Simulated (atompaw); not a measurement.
## lawrencium (Lr): PAW (atompaw) pseudisation with PBEsol, scalar-relativistic reference atom.

Input for atompaw 4.2.0.5:

```
Lr 103
GGA-PBESOL scalarrelativistic loggrid 2001 logderivrange -3 5 201
7 7 6 5 0 0
7 1 1
6 2 1
5 3 13
0 0 0
c
c
c
c
c
c
v
c
c
c
c
c
v
c
c
c
v
c
v
3
3.00 2.85 2.90 2.50
y
1.55
n
y
0.3
n
y
0.1
n
y
-0.4
n
custom rrkj vanderbiltortho sinc
4 -0.5 vpsmatchnc
3.00
3.00
3.00
3.00
2.60
2.60
1.05
1.05
PWSCFOUT
UPFDX 0.0125d0 UPFXMIN -7.d0 UPFZMESH 103.d0
END
```

Command:

```bash
atompaw < Lr.input > Lr.log
```

The program printed (summary file):

```
Completed calculations for Lr (AE)

 Exchange-correlation type: GGA, Perdew-Burke-Ernzerhof modified (PBEsol)

 Radial integration grid is logarithmic
 r0 =   6.7864219E-05 h =   6.9900146E-03   n =      2001 rmax =   8.0000000E+01

 Scalar relativistic calculation

 AEatom converged in  39 iterations
   nz     = 103.00
   delta  =       8.384626170588E-14

 All Electron Orbital energies:
  n  l      occupancy      energy
  1  0      2.0000000E+00 -1.1341677E+04
  2  0      2.0000000E+00 -2.2196524E+03
  3  0      2.0000000E+00 -5.8021455E+02
  4  0      2.0000000E+00 -1.5760387E+02
  5  0      2.0000000E+00 -3.7412364E+01
  6  0      2.0000000E+00 -5.7457275E+00
  7  0      2.0000000E+00 -5.3450965E-01
  2  1      6.0000000E+00 -1.7516740E+03
  3  1      6.0000000E+00 -4.5374240E+02
  4  1      6.0000000E+00 -1.1658448E+02
  5  1      6.0000000E+00 -2.4131618E+01
  6  1      6.0000000E+00 -2.6189974E+00
  7  1      1.0000000E+00 -1.4933084E-01
  3  2      1.0000000E+01 -3.6425464E+02
  4  2      1.0000000E+01 -8.2485007E+01
  5  2      1.0000000E+01 -1.2259315E+01
  6  2      1.0000000E+00 -3.0887409E-01
  4  3      1.4000000E+01 -4.8666970E+01
  5  3      1.3000000E+01 -1.4385700E+00

 Total energy
   Total                    :   -75080.21619187913893

 ---
 Completed calculations for Lr (SC)

 Exchange-correlation type: GGA, Perdew-Burke-Ernzerhof modified (PBEsol)

 Radial integration grid is logarithmic
 r0 =   6.7864219E-05 h =   6.9900146E-03   n =      2001 rmax =   8.0000000E+01

 Scalar relativistic calculation

 SCatom converged in   6 iterations
   nz     = 103.00
   delta  =       1.402724744725E-14

 Valence Electron Orbital energies:
  n  l      occupancy      energy
   7  0      2.0000000E+00 -5.3450965E-01
   7  1      1.0000000E+00 -1.4933085E-01
   6  2      1.0000000E+00 -3.0887409E-01
   5  3      1.3000000E+01 -1.4385700E+00

 Total energy
   Total                    :   -75080.21619188255863
   Valence                  :    -1317.97296000437359

 PAW parameters:
       lmax =            3
         rc =    3.0152662950901190
        irc =         1532
   rc_shape =    2.8512763576067193
    rc_vloc =    2.9117005047103399
    rc_core =    2.5141713987491303
   Vloc: VPS match (norm-conservation) with l= 4;e=  -5.0000E-01
   Projector type: RRKJ pseudization + Vanderbilt ortho.
   Sinc^2 compensation charge shape zeroed at   2.8513E+00

 Number of basis functions     8
 No.   n  nodes  l      Energy         Cp coeff         Occ
  1    7    6    0   -0.5345096E+00  0.1674104E+02  0.2000000E+01
  2  999    7    0    0.1550000E+01  0.4085709E+00  0.0000000E+00
  3    7    5    1   -0.1493308E+00  0.9167356E+03  0.1000000E+01
  4  999    6    1    0.3000000E+00  0.1020211E+03  0.0000000E+00
  5    6    3    2   -0.3088741E+00  0.4457364E+03  0.1000000E+01
  6  999    4    2    0.1000000E+00  0.9707043E+01  0.0000000E+00
  7    5    1    3   -0.1438570E+01  0.5860943E+02  0.1300000E+02
  8  999    2    3   -0.4000000E+00  0.6571206E+03  0.0000000E+00

 Eigenvalues of overlap operator (in the basis of projectors):
    1        3.27073557E-02
    2        6.21628159E-02
    3        1.74496776E+00
    4        1.83668177E+00
    5        3.54993953E+01
    6        7.37512816E+02
    7        7.98257020E+03
    8        1.70113751E+04

 Orbital leakage outside PAW augmentation regions
   orb  is_core?  %out_of_sphere
   1 0    T           0.00
   2 0    T           0.00
   3 0    T          -0.00
   4 0    T           0.00
   5 0    T           0.00
   6 0    T           0.03
   7 0    F          51.21
   2 1    T           0.00
   3 1    T           0.00
   4 1    T           0.00
   5 1    T           0.00
   6 1    T           0.84
   7 1    F          88.06
   3 2    T           0.00
   4 2    T          -0.00
   5 2    T           0.00
   6 2    F          28.27
   4 3    T           0.00
   5 3    F           0.18

 Summary of PAW energies
   Total valence energy     :  -1317.97296192201520
   Smooth energy            :    119.84722829070188
   One center               :  -1437.82019021271708
   Smooth kinetic           :    233.66044276387262
   Vloc energy              :    -95.19170828731694
   Smooth exch-corr         :    -24.34389112179645
   One-center xc            :  -1123.18816005959002
```

Note: ghost states, extra bound levels that the all-electron valence spectrum of the same l lacks: s at -110.4 eV, p at -35.2 eV. A true bound ghost makes a file unfit for plane-wave use.

The run took about 47 s on one core of a shared server CPU.
